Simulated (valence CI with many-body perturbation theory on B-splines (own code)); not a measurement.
Results of a calculation; reference values are marked as such.
## Cn8+: input, log and results

The program does CI of the valence electrons with many-body perturbation theory for a frozen closed Dirac-Fock core.

Command, and the settings that its task file holds:

```sh
python run_cv.py task.json out
```

```
atom Cn  Z=112  mass_number=285  rms_radius_fm=6.0716
core [Rn] 5f14 6d1
valence 6d4
avg = 1
basis = S
breit = 1
cap = 10000
capref = 1200
cscale = 1
de = 0.0
dress = 0
eps = 2e-08
extrap = 1
h = 0.27
hh = 1
l2 = 3
lcore = 6
maxit = 60
n2 = 5
natural = 1
nlev = 21
nno = [3, 3, 3, 3, 1]
nroot = 26
nsp = [3, 3, 2, 2, 0]
pt2 = 1
qed = 1
rpa = 1
s1 = 1
s2 = 1
s3 = 1
screen = 1
tol = 2e-05
whole = 1
```

What became of the run, and why?

It gave no result: the perturbation theory needs a core of closed shells. The program said: "the core must hold closed shells only".
